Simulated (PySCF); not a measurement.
ZnCl2, SMILES [Zn]([Cl])[Cl]. Heavy atoms are numbered as in [Zn:1]([Cl:2])[Cl:3].

Coordinates come from a PBE-D3(BJ)/def2-TZVP optimisation. The isomer is the one that the SMILES or the coordinates give; other isomers of the formula were not compared.

Level of theory: PBE0/def2-TZVPD (PySCF).

Mulliken values depend strongly on the basis, most of all with diffuse functions as here. ESP charges are fitted to the potential on shells at 1.4 to 2.0 van der Waals radii. Atomic charges (e), one atom of each kind:

```csv
atom,IAO,ESP fit,Mulliken,meta-Löwdin
Zn1,1.37,0.66,0.35,…
Cl2,-0.69,-0.33,-0.17,…
```

Task: Some entries are withheld; supply them. (The exact figures need the calculation; the answer reports its results.)

Result: 
- Zn1, meta-Löwdin: 1.29
- Cl2, meta-Löwdin: -0.64
